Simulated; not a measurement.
Numerical settings for neutral hassium, [Rn] 5f14 6d6 7s2. Method: scalar-relativistic Kohn-Sham, r2SCAN, spin-polarised, spherical densities, finite nucleus; open shells are filled with parallel spins first (spin-orbit coupling, left out, can overturn this in heavy ions); meta-GGA in the generalised Kohn-Sham scheme; Fermi nuclear charge, rms radius 5.97 fm (estimated from 0.836 A^(1/3) + 0.57 fm); computed with a radial shooting solver on a logarithmic mesh with Libxc functionals. The defaults (mesh step 0.008 in ln r, mesh end at 40 bohr or more with all orbitals vanishing there, Anderson mixing 0.5 over 9 steps, residual threshold near 1e-9 with the energy settled to 1e-9 hartree or 1e-11 of itself, here a cap of 51 iterations) give E = -42530.620 hartree and 6d at -3.533 eV in 12 iterations. Run on one thread of a shared host, so times are rough (Arm Neoverse N1): 0.44 s of CPU time, 0.44 s wall, 12 iterations on 2440 mesh points. Changes against that run (0 stands for a change within the tolerance of the run):

setting                     iterations  converged  E (mhartree)  e(6d) (meV)  CPU (s)
mesh step in ln r 0.2                2         no      diverged            -     0.01
mesh step in ln r 0.012             12        yes      -0.00255            0     0.31
mesh step in ln r 0.05              12        yes        +0.213      +0.0916      0.1
mesh end (bohr) 5                   12        yes          +124    +2.31e+03     0.42
mesh end (bohr) 8                   12        yes         +1.85          +96     0.42
residual threshold 1e-05            11        yes             0      -0.0426     0.42
residual threshold 0.01             11        yes             0      -0.0426     0.42
mixing 0.01                         23        yes             0       -0.195     0.84
linear mixing, mixing 0.5           22        yes      +0.00342      -0.0153     0.71
linear mixing, mixing 0.05          51         no            -5         -361      1.7
mixing history 3                    13        yes      +0.00138     +0.00323     0.47
iteration cap 2                      2         no          +903    -8.67e+03      0.1

Settings that end as converged yet miss the energy by more than 1 mhartree: mesh end (bohr) 5 (+0.124 hartree); mesh end (bohr) 8 (+0.00185 hartree). A mesh that ends early acts as a hard wall.
